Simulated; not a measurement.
`C=[CH][SnH2][CH3]`, relaxed with RKS PBE0-D4/def2-TZVP in the Gaussian-basis code of the program from a PBE-D4/def2-SVP geometry. The force threshold is 0.005 eV/Å; the program also tests the step.

Total charge 0; spin multiplicity 1. Sn takes the def2 core potential.

Start:

```xyz
12

C    -1.774    1.040   -0.174
C    -0.704    1.334    0.588
Sn    1.076    0.114    0.610
C     0.742   -1.572   -0.712
H    -1.806    0.155   -0.834
H    -2.681    1.672   -0.179
H    -0.736    2.236    1.227
H     2.437    1.047    0.075
H     1.397   -0.432    2.225
H     0.530   -1.211   -1.737
H    -0.120   -2.166   -0.352
H     1.639   -2.220   -0.737
```

(1) By how much does the energy fall, and how many steps does the optimiser take? (Best estimate.)

(2) Which bonds change most? (Estimate.)

(3) Give the relaxed structure. (Estimate.)

Answers

(1) The calculation gave: 0.06 eV, in 6 steps, 1 of them rejected.

(2) Computed: Sn3–C4 from 2.170 to 2.139 Å; C2–Sn3 from 2.158 to 2.129 Å; Sn3–H8 from 1.735 to 1.713 Å; Sn3–H9 from 1.735 to 1.713 Å.

(3) The calculation gave: 
```xyz
12

C    -1.755    1.025   -0.161
C    -0.692    1.323    0.576
Sn    1.058    0.112    0.600
C     0.735   -1.550   -0.708
H    -1.793    0.143   -0.797
H    -2.646    1.649   -0.169
H    -0.721    2.221    1.190
H     2.408    1.031    0.081
H     1.368   -0.430    2.195
H     0.545   -1.197   -1.722
H    -0.121   -2.133   -0.367
H     1.616   -2.192   -0.719
```

Wall times of runs on this molecule (12 atoms): PBE0-D4/def2-SVP single point, 0.75 s; PBE0-D4/def2-TZVP relaxation, 16 s; PBE0-D4/def2-TZVP vibrational analysis, 1.9 min. They ran on 4 threads of Intel Xeon Platinum 8581C. The hosts were shared, so the times are rough. The program was a development build.
